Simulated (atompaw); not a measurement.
**Building the PAW (atompaw) potential for Hf (Z = 72) (PBE, scalar-relativistic).**

Input for atompaw 4.2.0.5:

```
Hf 72
GGA-PBE scalarrelativistic loggrid 2001 logderivrange -5 5 251
6 6 5 4 0 0
6 0 1
6 1 0
5 2 2
0 0 0
c
c
c
c
c
v
c
c
c
v
v
c
c
v
c
2
3.00 2.40 2.10 2.60
y
-0.35
n
n
y
0.05
n
custom rrkj vanderbiltortho sinc
3 0 troulliermartins
3.00
3.00
2.10
2.35
3.00
3.00
PWSCFOUT
UPFDX 0.0125d0 UPFXMIN -7.d0 UPFZMESH 72.d0
END
```

Command:

```bash
atompaw < Hf.input > Hf.log
```

Output (summary file):

```
[... start of the log left out ...]
   Valence                  :     -663.37339727615722

 PAW parameters:
       lmax =            2
         rc =    3.0044654809515108
        irc =         1520
   rc_shape =    2.4151315163096023
    rc_vloc =    2.1070452476132338
    rc_core =    2.6033793454503096
   Vloc: Norm-conserving Troullier-Martins with l= 3;e=   0.0000E+00
   Projector type: RRKJ pseudization + Vanderbilt ortho.
   Sinc^2 compensation charge shape zeroed at   2.4151E+00

 Number of basis functions     6
 No.   n  nodes  l      Energy         Cp coeff         Occ
  1    6    5    0   -0.8066715E+00  0.3999416E+03  0.1000000E+01
  2  999    6    0   -0.3500000E+00  0.6792564E+02  0.0000000E+00
  3    5    3    1   -0.3124757E+01 -0.8904277E+00  0.6000000E+01
  4    6    4    1   -0.4673754E+00 -0.7107029E+00  0.0000000E+00
  5    5    2    2   -0.6766700E+00 -0.2031484E+00  0.2000000E+01
  6  999    3    2    0.5000000E-01  0.1899178E+01  0.0000000E+00

 Eigenvalues of overlap operator (in the basis of projectors):
    1       -5.12045503E+05
    2       -1.76321408E+00
    3       -8.06652908E-01
    4        9.77642877E+00
    5        2.53103772E+01
    6        6.81438871E+02

The overlap operator has at least one negative eigenvalue!
It might be not positive definite...
Program is stopping.
This probably means that your projectors are too similar
or that your PAW basis is incomplete.
Advice: try to change your input parameters (f.i. : reference energies).
```

The run stopped because the overlap operator built from these waves and projectors is not positive definite.

The run took about 30 s on one core of a shared server CPU.
